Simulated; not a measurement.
Program: an electronic-structure code.

input.yaml

```yaml
crystal:
  periodic: [false, false, false]
  atoms:
    - { symbol: Ge, position_ang: [0.0, 0.0, 0.0] }
    - { symbol: C, position_ang: [0.0, 0.0, 2.31] }
    - { symbol: H, position_ang: [-0.9996, -0.3092, 2.6805] }
    - { symbol: H, position_ang: [0.7676, -0.7111, 2.6805] }
    - { symbol: H, position_ang: [0.232, 1.0203, 2.6805] }
    - { symbol: H, position_ang: [1.4616, 0.0, -0.5162] }
    - { symbol: H, position_ang: [-0.73, 1.2648, -0.5162] }
    - { symbol: H, position_ang: [-0.73, -1.2648, -0.5162] }
    - { symbol: H, position_ang: [0.6884, -1.615, 0.5833] }
    - { symbol: H, position_ang: [0.5495, -1.2893, 1.5621] }
basis:
  gaussian: { orbitals: def2-SVP }
hamiltonian:
  xc: hf
neb:
  order_check: false
  images: 7
  f_tol: 0.03
  max_iterations: 8
  final_atoms:
    - { symbol: Ge, position_ang: [0.0, 0.0, 0.0] }
    - { symbol: C, position_ang: [0.0, 0.0, 2.31] }
    - { symbol: H, position_ang: [-0.9996, -0.3092, 2.6805] }
    - { symbol: H, position_ang: [0.7676, -0.7111, 2.6805] }
    - { symbol: H, position_ang: [0.232, 1.0203, 2.6805] }
    - { symbol: H, position_ang: [1.4616, 0.0, -0.5162] }
    - { symbol: H, position_ang: [-0.73, 1.2648, -0.5162] }
    - { symbol: H, position_ang: [-0.73, -1.2648, -0.5162] }
    - { symbol: H, position_ang: [0.6884, -1.615, 0.5833] }
    - { symbol: H, position_ang: [0.5495, -1.2893, 1.5621] }
  initial_path:
    images:
      - { positions_ang: [[0.0, 0.0, 0.0], [0.0, 0.0, 2.31], [-0.9996, -0.3092, 2.6805], [0.7676, -0.7111, 2.6805], [0.232, 1.0203, 2.6805], [1.4616, 0.0, -0.5162], [-0.73, 1.2648, -0.5162], [-0.73, -1.2648, -0.5162], [0.6884, -1.615, 0.5833], [0.5495, -1.2893, 1.5621]] }
      - { positions_ang: [[0.0, 0.0, 0.0], [0.0, 0.0, 2.31], [-0.9996, -0.3092, 2.6805], [0.7676, -0.7111, 2.6805], [0.232, 1.0203, 2.6805], [1.4616, 0.0, -0.5162], [-0.73, 1.2648, -0.5162], [-0.73, -1.2648, -0.5162], [0.6884, -1.615, 0.5833], [0.5495, -1.2893, 1.5621]] }
      - { positions_ang: [[0.0, 0.0, 0.0], [0.0, 0.0, 2.31], [-0.9996, -0.3092, 2.6805], [0.7676, -0.7111, 2.6805], [0.232, 1.0203, 2.6805], [1.4616, 0.0, -0.5162], [-0.73, 1.2648, -0.5162], [-0.73, -1.2648, -0.5162], [0.6884, -1.615, 0.5833], [0.5495, -1.2893, 1.5621]] }
      - { positions_ang: [[0.0, 0.0, 0.0], [0.0, 0.0, 2.31], [-0.9996, -0.3092, 2.6805], [0.7676, -0.7111, 2.6805], [0.232, 1.0203, 2.6805], [1.4616, 0.0, -0.5162], [-0.73, 1.2648, -0.5162], [-0.73, -1.2648, -0.5162], [0.6884, -1.615, 0.5833], [0.5495, -1.2893, 1.5621]] }
      - { positions_ang: [[0.0, 0.0, 0.0], [0.0, 0.0, 2.31], [-0.9996, -0.3092, 2.6805], [0.7676, -0.7111, 2.6805], [0.232, 1.0203, 2.6805], [1.4616, 0.0, -0.5162], [-0.73, 1.2648, -0.5162], [-0.73, -1.2648, -0.5162], [0.6884, -1.615, 0.5833], [0.5495, -1.2893, 1.5621]] }
      - { positions_ang: [[0.0, 0.0, 0.0], [0.0, 0.0, 2.31], [-0.9996, -0.3092, 2.6805], [0.7676, -0.7111, 2.6805], [0.232, 1.0203, 2.6805], [1.4616, 0.0, -0.5162], [-0.73, 1.2648, -0.5162], [-0.73, -1.2648, -0.5162], [0.6884, -1.615, 0.5833], [0.5495, -1.2893, 1.5621]] }
      - { positions_ang: [[0.0, 0.0, 0.0], [0.0, 0.0, 2.31], [-0.9996, -0.3092, 2.6805], [0.7676, -0.7111, 2.6805], [0.232, 1.0203, 2.6805], [1.4616, 0.0, -0.5162], [-0.73, 1.2648, -0.5162], [-0.73, -1.2648, -0.5162], [0.6884, -1.615, 0.5833], [0.5495, -1.2893, 1.5621]] }
      - { positions_ang: [[0.0, 0.0, 0.0], [0.0, 0.0, 2.31], [-0.9996, -0.3092, 2.6805], [0.7676, -0.7111, 2.6805], [0.232, 1.0203, 2.6805], [1.4616, 0.0, -0.5162], [-0.73, 1.2648, -0.5162], [-0.73, -1.2648, -0.5162], [0.6884, -1.615, 0.5833], [0.5495, -1.2893, 1.5621]] }
      - { positions_ang: [[0.0, 0.0, 0.0], [0.0, 0.0, 2.31], [-0.9996, -0.3092, 2.6805], [0.7676, -0.7111, 2.6805], [0.232, 1.0203, 2.6805], [1.4616, 0.0, -0.5162], [-0.73, 1.2648, -0.5162], [-0.73, -1.2648, -0.5162], [0.6884, -1.615, 0.5833], [0.5495, -1.2893, 1.5621]] }
  spring: -5.0
```

Launched with:

```bash
$ dft run input.yaml --threads 1 --pin off --max-ram 2048MiB --backend cpu --events-out ev --progress --plain --runs-dir out
```

Task: Does this input run?

Result: The input was rejected before any iteration.

```
Error: 2 input errors — fix all and re-run
  1. invalid value for `neb.spring`: must be finite and > 0; got -5 eV/Å²
  2. invalid value for `neb.final_atoms`: is identical to crystal.atoms — the two endpoints must differ for a path to exist
```

The run behind this (10 atoms in its input) lasted 0.04 s of wall time on one thread of Arm Neoverse N1. The host was shared, and the program was a development build.
